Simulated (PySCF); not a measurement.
## A survey of ³³S NMR shifts

Relativity neglected, averaged over atoms made equivalent by symmetry, fast rotation or ring inversion, gas phase, one computed conformer. PBE0/pcSseg-1 with gauge-including orbitals; GFN2-xTB structure; PySCF 2.14.

Shieldings were converted by a linear fit to measured shifts: ³³S: δ = 158.28 − 0.937σ (rms 33.3 ppm, 20 shifts vs sulfate, solution or neat liquid). Occasional misses reach two or three times the rms, and more in compound classes unlike the fitted ones.

(1) Give the ³³S shifts of `C=C[S@@](C)=O`, `CCS(=O)(=O)C[SiH2]O`, `C=C[Si]1(SC)CNC1`.

(2) Match the shifts -18, -269, -498, -560 ppm to `CC#CCN(C)[SiH2]S`, `CS(=O)(=O)OCC[SiH3]`, `CC(C)C1CSCSC1`, `CO[Si](O)(OC)SC`.

Answers

(1) 
```tsv
compound	environment	δ (ppm)
C=C[S@@](C)=O	sulfoxide sulfur	-33
CCS(=O)(=O)C[SiH2]O	sulfone sulfur	-26
C=C[Si]1(SC)CNC1	sulfur bonded to C, Si	-494
```

(2) -18: CS(=O)(=O)OCC[SiH3] (sulfonyl sulfur); -269: CC(C)C1CSCSC1 (sulfide sulfur); -498: CO[Si](O)(OC)SC (sulfur bonded to C, Si); -560: CC#CCN(C)[SiH2]S (sulfur bonded to Si, H).

Run times: 7 timed runs behind this (PBE0/pcSseg-1 NMR shielding; inputs of 11 to 23 atoms) took 7.5 s to 1.7 min of wall time each (median 66 s), on one thread of various Arm Neoverse and Intel Xeon processors (where recorded). Some hosts were shared with other jobs.
